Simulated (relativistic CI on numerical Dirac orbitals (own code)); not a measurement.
# Inner-shell lines of Bk LXXIII

These numbers are calculated, not measured: Dirac-Coulomb-Breit CI, orbitals from a KLI potential per configuration, model QED (radiative potential, 1s self-energy scaled to tabulated hydrogen-like ionisation energies), valence Slater integrals scaled by 0.85 (own radial code, finite nucleus).

Configuration list (outside the closed core 1s2 2p6 3s2 3p6): 2s²3d⁷, 2s3d⁷4p. Levels of other configurations are missing.

The table holds the strongest lines. The upper levels have an inner-shell vacancy. Auger decay, open to those above the ionisation limit, is not computed, and radiative decays to configurations outside the model are missing too. Absolute energies can be off by a few tenths of a per cent, and at this charge the scaling can make term splittings too narrow, so close lines can change order. LS names give the leading component, which can be well under half, for lower levels too. Brackets number the levels in order of energy.

```
   λ (Å)                  Upper              Lower   A (s⁻¹)  gA (s⁻¹)
0.498129   2s3d⁷4p ⁴G°11/2 [21]   2s²3d⁷ ⁴F9/2 [1]  4.66e+14  5.59e+15
0.498029    2s3d⁷4p ²F°7/2 [27]   2s²3d⁷ ²D5/2 [3]  4.66e+14  3.73e+15
0.497983    2s3d⁷4p ²D°5/2 [24]   2s²3d⁷ ²P3/2 [2]  4.67e+14  2.80e+15
0.497912   2s3d⁷4p ²I°13/2 [38]  2s²3d⁷ ²H11/2 [7]  4.70e+14  6.58e+15
 0.49791   2s3d⁷4p ⁴G°11/2 [34]   2s²3d⁷ ⁴F9/2 [5]  4.44e+14  5.33e+15
0.497898    2s3d⁷4p ⁶G°9/2 [32]   2s²3d⁷ ⁴F7/2 [4]  4.01e+14  4.01e+15
0.497836   2s3d⁷4p ⁴G°11/2 [41]  2s²3d⁷ ²H11/2 [7]  2.31e+14  2.77e+15
  0.4978    2s3d⁷4p ²G°9/2 [50]  2s²3d⁷ ²F7/2 [10]  3.85e+14  3.85e+15
0.497781    2s3d⁷4p ⁴F°5/2 [42]   2s²3d⁷ ⁴P3/2 [6]  4.33e+14  2.60e+15
0.497719    2s3d⁷4p ²F°5/2 [64]  2s²3d⁷ ²D3/2 [12]  4.65e+14  2.79e+15
0.497687    2s3d⁷4p ⁴H°9/2 [96]  2s²3d⁷ ²G7/2 [16]  3.06e+14  3.06e+15
0.497657    2s3d⁷4p ²F°7/2 [22]   2s²3d⁷ ⁴F9/2 [1]  4.68e+14  3.74e+15
0.497639   2s3d⁷4p ²H°11/2 [95]  2s²3d⁷ ²H9/2 [15]  4.70e+14  5.64e+15
0.497627    2s3d⁷4p ⁶G°7/2 [90]  2s²3d⁷ ⁴F5/2 [13]  4.24e+14  3.39e+15
0.497626    2s3d⁷4p ²G°9/2 [23]   2s²3d⁷ ⁴F9/2 [1]  2.49e+14  2.49e+15
0.497605   2s3d⁷4p ²F°7/2 [109]  2s²3d⁷ ²D5/2 [18]  4.65e+14  3.72e+15
0.497517    2s3d⁷4p ²G°9/2 [98]  2s²3d⁷ ²H9/2 [15]  3.27e+14  3.27e+15
0.497513   2s3d⁷4p ²I°11/2 [52]  2s²3d⁷ ²H11/2 [7]  2.30e+14  2.77e+15
0.497482    2s3d⁷4p ⁴D°7/2 [47]   2s²3d⁷ ⁴F9/2 [5]  3.22e+14  2.58e+15
0.497448    2s3d⁷4p ²G°9/2 [57]  2s²3d⁷ ²H11/2 [7]  4.32e+14  4.32e+15
0.497427   2s3d⁷4p ²G°7/2 [103]  2s²3d⁷ ²G7/2 [16]  3.21e+14  2.57e+15
0.497326   2s3d⁷4p ²F°5/2 [107]  2s²3d⁷ ²G7/2 [16]  4.08e+14  2.45e+15
0.497321   2s3d⁷4p ²F°5/2 [180]  2s²3d⁷ ²D3/2 [19]  4.67e+14  2.80e+15
0.488882    2s3d⁷4p ⁴F°9/2 [69]   2s²3d⁷ ⁴F9/2 [1]  2.83e+14  2.83e+15
0.488877    2s3d⁷4p ⁴D°7/2 [70]   2s²3d⁷ ⁴F9/2 [1]  3.70e+14  2.96e+15
0.488694   2s3d⁷4p ²G°9/2 [128]  2s²3d⁷ ²H11/2 [7]  3.45e+14  3.45e+15
0.488679  2s3d⁷4p ²H°11/2 [130]  2s²3d⁷ ²H11/2 [7]  2.22e+14  2.66e+15
0.488587    2s3d⁷4p ²F°7/2 [86]   2s²3d⁷ ²D5/2 [3]  3.06e+14  2.45e+15
0.488528   2s3d⁷4p ⁴G°11/2 [71]   2s²3d⁷ ⁴F9/2 [1]  3.41e+14  4.09e+15
0.488428  2s3d⁷4p ²I°13/2 [147]  2s²3d⁷ ²H11/2 [7]  3.34e+14  4.67e+15
0.488412  2s3d⁷4p ²H°11/2 [201]  2s²3d⁷ ²H9/2 [15]  2.80e+14  3.37e+15
0.488398  2s3d⁷4p ⁴G°11/2 [137]   2s²3d⁷ ⁴F9/2 [5]  2.56e+14  3.07e+15
0.488384   2s3d⁷4p ²G°9/2 [166]  2s²3d⁷ ²F7/2 [10]  2.54e+14  2.54e+15
0.488316   2s3d⁷4p ²G°9/2 [207]  2s²3d⁷ ²G7/2 [16]  3.17e+14  3.17e+15
0.488182   2s3d⁷4p ²F°5/2 [230]  2s²3d⁷ ²D3/2 [19]  4.82e+14  2.89e+15
```

Time and hardware: the calculation behind this needed 0.17 s of wall time on one thread (processor not recorded).
